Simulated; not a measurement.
Results of a calculation; reference values are marked as such.
Q: Mean orbital radii <r> (bohr) of neutral radium, [Rn] 7s2, of relativity; Dirac values are averaged over j with weights 2j + 1. Spin-unpolarised spherical Kohn-Sham, PBE, point nucleus unless stated (finite: rms radius 5.7211 fm), a radial shooting solver on a logarithmic mesh with Libxc functionals. A level marked "c x" has the speed of light scaled by that factor.

| shell | non-rel. |
|---|---|
| 4s | 0.3880 |
| 4p | 0.3885 |
| 4d | 0.3874 |
| 4f | 0.3806 |
| 5s | 0.8206 |
| 5p | 0.8626 |
| 5d | 0.9847 |
| 6s | 1.880 |
| 6p | 2.143 |
| 7s | 5.225 |
| 6d (empty) | 3.598 |
| 7p (empty) | 6.680 |

Give the values at the level "Dirac, finite nucleus".

A: 
shell       Dirac, finite nucleus  change of magnitude (%)
4s                         0.3438                   -11.40
4p                         0.3667                    -5.63
4d                         0.3844                    -0.75
4f                         0.3882                    +2.02
5s                         0.7327                   -10.72
5p                         0.8224                    -4.66
5d                         0.9978                    +1.33
6s                          1.679                   -10.69
6p                          2.090                    -2.50
7s                          4.747                    -9.14
6d (empty)                  4.321                   +20.09
7p (empty)                  6.873                    +2.89

Cost: of two timed runs behind this, the shorter took 0.13 s of wall time and the longer 0.2 s, on one thread (processor not recorded).
